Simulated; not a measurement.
Complexes of Mo with 0 d electrons: PBE-D4/def2-TZVPD single points on relaxed structures, gas phase. Core potentials for Mo, no spin–orbit coupling. A negative affinity means that the extra electron isn't bound at that geometry and level; within about 0.2 eV of zero the sign isn't settled. Binding counts from free atoms in the multiplicity of their measured ground term, without zero-point energy. Names give formal oxidation states. The structures are stationary points that may keep the symmetry of their start. Remarks come from the PBE and PBE0 runs and from stability tests at other levels; not every state was tested. A HOMO above zero means that the electron is unbound at that level and held by the basis, or that self-interaction error raises the level; the energy of removing that electron tells which. HOMO above LUMO (over both spins in singlets and doublets, within one spin in higher multiplets; at PBE or PBE0), or a gap under 0.15 eV within one spin, warns that the state may not be the lowest or that an electron is smeared out.

```csv
species,atoms,state,geometry,HOMO (eV),LUMO (eV),gap (eV),vertical EA (eV),binding per atom (eV),point group (within 0.1 Å),remarks
Mo(NCO)F5 (MoCNOF5),9,singlet,PBE-D4/def2-SVP,-8.91,-6.03,2.87,3.09,4.97,C4v,gap within one spin near zero at PBE or PBE0 (-1 doublet)
Mo(CH)(OH)3 (CH4MoO3),9,singlet,r2SCAN-D4/def2-SVP,-6.14,-1.97,4.17,-0.45,4.28,C3v,"restricted SCF unstable in HF, HOMO above zero (-1 doublet), gap within one spin near zero at PBE or PBE0 (-1 doublet)"
MoSF4,6,singlet,r2SCAN-D4/def2-SVP,-8.29,-5.33,2.96,2.15,4.39,C4v,"restricted SCF unstable in HF, HOMO above zero (-1 doublet)"
MoO2(CH3)2 (C2H6MoO2),11,singlet,r2SCAN-D4/def2-SVP,-7.28,-3.60,3.68,0.76,4.27,–,HOMO above zero (-1 doublet)
MoCl6,7,singlet,r2SCAN-D4/def2-SVP,-7.85,-6.29,1.56,3.94,2.99,Oh,gap within one spin near zero at PBE or PBE0 (-1 doublet)
```

The gap (eV) runs from 1.56 (MoCl6) to 4.17 (Mo(CH)(OH)3). The vertical EA (eV) runs from -0.45 (Mo(CH)(OH)3) to 3.94 (MoCl6).

Cost: 20 of the runs behind this (inputs of 6 to 11 atoms) took 2.2 to 29 s of wall time each (median 8 s), on 2 to 4 threads of AMD EPYC 7R13 or Arm Neoverse V2, plus one NVIDIA H100 GPU for 3 of the runs. Of these: PBE-D4/def2-TZVPD single point (10 runs, 6 to 11 atoms), 2.7 to 29 s each on 2 to 4 threads, plus one NVIDIA H100 GPU for 2 of the runs; PBE-D4/def2-SVP relaxation (9 atoms), 9.5 s on 2 threads; r2SCAN-D4/def2-SVP relaxation (4 runs, 6 to 11 atoms), 9.5 to 15 s each on 2 to 4 threads. The times give a sense of scale, and aren't a controlled comparison. The hosts and some GPUs were shared, so the times are rough. The program was a development build.
